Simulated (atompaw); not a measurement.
**PBEsol PAW (atompaw) dataset for Po (Z = 84), scalar-relativistic all-electron reference.**

* Element: Po (Z = 84)
* Generator: atompaw 4.2.0.5
* Type: PAW
* Functional: PBEsol
* Relativity: scalar-relativistic
* Frozen core: [Kr] 4d10 4f14
* Valence charge: 24
* Reference configuration: 5s2 5p6 5d10 6s2 6p4
* Partial waves: 5s (bound): rc 1.55 bohr; 6s (bound): rc 1.70 bohr; 5p (bound): rc 1.20 bohr; 6p (bound): rc 1.45 bohr; 5d (bound): rc 1.70 bohr; 5d channel at -0.95 Ry: rc 1.15 bohr
* Local potential: troulliermartins scheme with l = 3 at 0 Ry, radius 1.65 bohr
* Core correction: smooth core density matched at 1.40 bohr
* Augmentation charge: besselshape compensation charge, radius 1.45 bohr; PAW radius 1.70 bohr; waves and projectors: custom rrkj gramschmidtortho

All-electron outer shells of the reference configuration (PBEsol, scalar-relativistic, ld1.x):

```tsv
shell	level (eV)	outermost node (bohr)	outermost maximum (bohr)
4d	-458.73	0.18	0.38
4f	-173.17	–	0.34
5s	-171.91	0.43	0.76
5p	-106.14	0.47	0.83
5d	-33.20	0.50	0.99
6s	-16.97	0.96	1.79
6p	-5.65	1.11	2.30
```

Task: Does the generator finish with these settings?

Result: No. atompaw 4.2.0.5 stopped with "atompaw: The overlap operator has at least one negative eigenvalue!": the overlap operator built from these waves and projectors is not positive definite.

Run time: the atompaw run behind this lasted 15 s of wall time on one thread (processor not recorded).
